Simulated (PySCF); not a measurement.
Methyldichloroborane, CH₃BCl₂.
Bonds: C1–B2, B2–Cl3, B2–Cl4. Hydrogens: H5, H6, H7 on C1.

Computed by this run: PySCF, PBE0-D3(BJ)/def2-SVP geometry optimisation, gas phase; density fitting, grid level 1; the optimiser is geomeTRIC in internal coordinates, started from a GFN2-xTB structure with every atom displaced at random (about 0.01 Å).

Step 0: E = -26790.6912 eV
```
atom  x, y, z in Å  |  force x, y, z in eV/Å
C1     -0.7354   -0.0258    0.0501   -0.200   1.386  -0.313
B2      0.8156    0.0180   -0.0585   -0.700  -0.461   0.105
Cl3     1.6707    1.4997   -0.1388    0.540   1.016  -0.068
Cl4     1.7491   -1.4444   -0.1028    0.266  -0.583  -0.017
H5     -1.1948    0.9877    0.0605    0.307  -0.303   0.029
H6     -1.0873   -0.5277    0.9354   -0.115  -0.581   0.735
H7     -1.1838   -0.5366   -0.7960   -0.099  -0.473  -0.470
```

Question: Estimate the geometry and energy of step 1. (The exact step hangs on the optimiser's Hessian estimate; all steps are aligned on step 0, rigid shifts and turns removed.)

Answer: E = -26790.7514 eV, largest force 0.457 eV/Å
```
atom  x, y, z in Å  |  force x, y, z in eV/Å
C1     -0.7502   -0.0057    0.0448   -0.138  -0.085   0.067
B2      0.8010    0.0158   -0.0550    0.271   0.354  -0.034
Cl3     1.6970    1.5463   -0.1505   -0.208  -0.406   0.022
Cl4     1.7344   -1.4717   -0.0930   -0.040   0.052   0.006
H5     -1.1927    0.9955    0.0721   -0.020   0.107  -0.007
H6     -1.0787   -0.5564    0.9450    0.087  -0.003  -0.066
H7     -1.1769   -0.5530   -0.8135    0.048  -0.018   0.013
```

The energy changes by -0.0602 eV. The first-order estimate −F·Δx gives -0.1548 eV and the mean of the old and new forces, exact on a quadratic surface, -0.0629 eV. The step makes an angle of 40° with the force vector and moves no atom by more than 0.055 Å.

The cost below is that of the whole optimisation. Hardware: one thread of an Arm Neoverse N1, shared host with 64 logical CPUs at a one-minute load of 60. Cost: 16 s of wall time, 0.34 GiB resident at most.
